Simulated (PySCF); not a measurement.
# Inner-shell spinors of the heavy atoms in InH2(NH2) (SMILES [H][In]([H])[NH2])

Geometry:
```csv
atom,x (Å),y (Å),z (Å)
In1,0.503,0.803,0.002
H2,2.171,0.651,0.396
H3,-0.412,2.212,-0.370
N4,-0.538,-0.925,-0.021
H5,-1.524,-1.000,-0.244
H6,-0.138,-1.837,0.166
```

Calculated values (PySCF 2.14.0): core levels, PBE0/pcJ-1 (dyall-v2z on In), no solvent, finite nuclei, PBE0-D3(BJ)/def2-SVP geometry.

Spinor energies are not binding energies: they lack relaxation and carry the functional's self-interaction error, while the splittings of deep shells compare well with spectra.

Task: List the spinor energies −ε of In1 between 25 eV and 9 keV with their spin–orbit splittings (2c X2C, spin–orbit coupling included (SNSO)).

Result: 
```csv
shell,−ε (eV),splitting (eV)
2s,4184.8,
2p1/2,3899.4,210.49
2p3/2,3688.9,
3s,804.1,
3p1/2,688.7,38.46
3p3/2,650.3,
3d3/2,446.8,7.75
3d5/2,439.0,
4s,125.89,
4p1/2,87.69,6.75
4p3/2,80.94,
```

Task: What binding energies does ΔSCF with one localised hole give?

Result: 
```csv
atom,line,binding energy (eV),−ε less binding energy (eV),partner line (eV)
In1,3d5/2,449.39,-10.36,3d3/2 457.15
```

−ε falls short of the binding energy where the functional's self-interaction lifts the orbital by more than relaxation lowers the ion. The partner line adds the orbital splitting. Absolute values are off by a few eV, shifts between compounds are better.

The PySCF run behind this (6 atoms in its input) took 29 s of wall time on one thread of Arm Neoverse V1, with a peak memory of 0.76 GiB. The host was shared, so the time is rough.
